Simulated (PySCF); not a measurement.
## Am⁵³⁺: ionisation energy

Am⁵³⁺ [Kr] 4d6 (5D) → Am⁵⁴⁺ [Kr] 4d5 (6S), as a difference of total energies. Calculation: PySCF 2.14, in an even-tempered Gaussian basis (18 s from 7.4 bohr⁻², ratio 2.5; 14 p from 9.7 bohr⁻², ratio 2.5; 8 d from 9.7 bohr⁻², ratio 2.5; 4 f from 43 bohr⁻², ratio 2.7; 3 g from 65 bohr⁻², ratio 2.7); the spin-free X2C one-electron Hamiltonian (Gaussian nucleus). Correlated levels: outer shells: [Ar] 3d10 frozen; virtual orbitals above 40 to 60 times the deepest correlated orbital energy dropped. The calculations carry no spin-orbit coupling.

| method | ionisation energy (eV) |
| --- | --- |
| UHF | 3194.7 |
| MP2 (outer shells) | 3195.0 |
| SCS-MP2 (outer shells) | 3195.2 |
| CCSD (outer shells) | 3195.0 |
| CCSD(T) (outer shells) | 3195.0 |

Spin-orbit coupling is strong in these open shells (close to jj coupling). The scalar numbers leave it out and a first-order estimate fails, so it can dominate the gap to the real levels.

Breit and QED terms and the two-electron picture change are absent.

For comparison: 3178 ± 5 eV (theoretical estimate listed by NIST; NIST Atomic Spectra Database, ionization energies).
